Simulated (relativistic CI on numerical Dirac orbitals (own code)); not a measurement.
Lr⁵⁸⁺: q coefficients and field-shift factors

Calculated at this level of theory: Dirac-Coulomb-Breit CI, orbitals from a KLI potential per configuration, derivatives by finite differences, unscaled Slater integrals, QED left out (own radial code, finite nucleus).

Configuration list (outside the closed core [Ar] 3d10): 4s²4p⁶4d⁹, 4s²4p⁶4d⁸4f, 4s²4p⁵4d¹⁰, 4s²4p⁵4d⁹4f, 4s4p⁶4d¹⁰, 4s4p⁶4d⁹4f, 4s²4p⁶4d⁸5s, 4s²4p⁴4d¹⁰4f. Levels of other configurations are missing.

With x = (α/α₀)² − 1 an excitation energy changes as ω = ω₀ + qx; K = 2q/ω₀ is the relative enhancement. Terms are leading LS components, so labels can repeat. The field-shift factor is F = δν/δ⟨r²⟩ for the transition from the lowest level.

Lowest level 4s²4p⁶4d⁹ ²D5/2.

```csv
Level,ω₀ (cm⁻¹),q (cm⁻¹),K,F (GHz/fm²)
4s²4p⁶4d⁹ ²D3/2,795746,829300,2.08,122
4s²4p⁶4d⁸4f ²F°5/2,2675314,23770,0.0178,230
4s²4p⁶4d⁸4f ⁴P°3/2,2696195,33360,0.0247,231
4s²4p⁶4d⁸4f ⁴F°7/2,2704184,31470,0.0233,232
4s²4p⁶4d⁸4f ²I°13/2,2729159,14870,0.0109,232
4s²4p⁶4d⁸4f ⁴G°9/2,2743341,23390,0.0171,233
4s²4p⁶4d⁸4f ²F°5/2,2746683,33600,0.0245,232
4s²4p⁶4d⁸4f ⁴H°11/2,2761880,21790,0.0158,233
4s²4p⁶4d⁸4f ²G°7/2,2788593,27910,0.02,230
4s²4p⁶4d⁸4f ²D°3/2,2796033,28830,0.0206,234
4s²4p⁶4d⁸4f ²H°9/2,2820983,24240,0.0172,234
4s²4p⁶4d⁸4f ²P°1/2,2827971,23470,0.0166,233
4s²4p⁶4d⁸4f ²F°5/2,2911262,35640,0.0245,239
```

At this charge energies of transitions that change n are usually good to better than 1 %, and those within a shell (Δn = 0) to a few per cent.
